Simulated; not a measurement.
Reactions of `[NH2][GeH2][CH]=O`.

Gas-phase electronic energies from the program, PBE0-D4/def2-TZVP geometries. CBS: MP2 limit from def2 TZ/QZ plus the TZ coupled-cluster correction, frozen cores. This one scheme is used for every species. For Ge outer-core shells are correlated without core-valence functions, which leaves a few kJ/mol of doubt a bond. Scalar relativity is left out up to krypton. One conformer a species, not always the lowest.

(1) Order these by ΔE at CCSD(T)/CBS, lowest first. (Estimate.)
A. `[NH2][GeH2][CH]=O` + `FCS` → `[NH2][GeH2][S]CF` + `C=O`
B. `[NH2][GeH2][CH]=O` + `C#CC` → `C#[C][GeH2][NH2]` + acetaldehyde
C. `[NH2][GeH2][CH]=O` + BH₃ → `[BH2][GeH2][CH]=O` + NH₃
D. `[NH2][GeH2][CH]=O` + `BCOC` → `B[CH2][GeH2][NH2]` + `COC=O`
E. `[NH2][GeH2][CH]=O` + `CBO[SiH](N)F` → `[NH2][GeH2][O][SiH](N)F` + `CBC=O`
F. `[NH2][GeH2][CH]=O` + `N[SiH](O)CCl` → `[NH2][GeH2][OH]` + `N[SiH](C=O)CCl`
G. `[NH2][GeH2][CH]=O` + `CN[SiH](N)F` → `[NH2][GeH2][NH][SiH](N)F` + acetaldehyde

Largest T1 diagnostic: 0.016, for `[BH2][GeH2][CH]=O`.

## Answers

(1) D (-1.75 eV), G (-1.34 eV), A (-0.84 eV), B (-0.60 eV), C (+0.02 eV), E (+0.59 eV), F (+0.73 eV).

Wall times of runs on species here: PBE0-D4/def2-TZVP vibrational analysis (13 runs), 3.5 s to 5.1 min each. They ran on 2 to 4 threads of various AMD EPYC, Arm Neoverse and Intel Xeon processors (where recorded). Some shared hosts; development build.
